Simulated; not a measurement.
The numbers below are computed, except where a source is named.
Po9+, 75 electrons, occupied as [Xe] 4f14 5d(3/2: 3, 5/2: 4). Code: a radial shooting solver on a logarithmic mesh with Libxc functionals. Model: Dirac Kohn-Sham, PBE, spin-unpolarised, spherical densities, finite nucleus; Fermi nuclear charge, rms radius 5.5628 fm.

Unscreened Slater integrals over Kohn-Sham orbitals (eV). Large and small components are both included.

integral,value
"F0(5d5/2,5d5/2)",22.691
"F2(5d5/2,5d5/2)",12.149
"F4(5d5/2,5d5/2)",8.2744
"F0(5d5/2,5d3/2)",22.959
"F2(5d5/2,5d3/2)",12.278
"G2(5d5/2,5d3/2)",12.255
"G4(5d5/2,5d3/2)",8.3466
"F0(5d5/2,5p3/2)",24.369
"F2(5d5/2,5p3/2)",12.820
"G1(5d5/2,5p3/2)",15.980
"G3(5d5/2,5p3/2)",10.084
"F0(5d5/2,5p1/2)",25.138
"G3(5d5/2,5p1/2)",9.3878
"F0(5d3/2,5d3/2)",23.241
"F2(5d3/2,5d3/2)",12.430
"F0(5d3/2,5p3/2)",24.724
"F2(5d3/2,5p3/2)",13.095
"G1(5d3/2,5p3/2)",16.490
"G3(5d3/2,5p3/2)",10.408
"F0(5d3/2,5p1/2)",25.543
"G1(5d3/2,5p1/2)",15.636
"F0(5p3/2,5p3/2)",26.610
"F2(5p3/2,5p3/2)",14.435
"F0(5p3/2,5p1/2)",27.704
"G2(5p3/2,5p1/2)",14.502
"F0(5p1/2,5p1/2)",29.020

Timing: the run behind this took 0.31 s on one thread (processor not recorded).
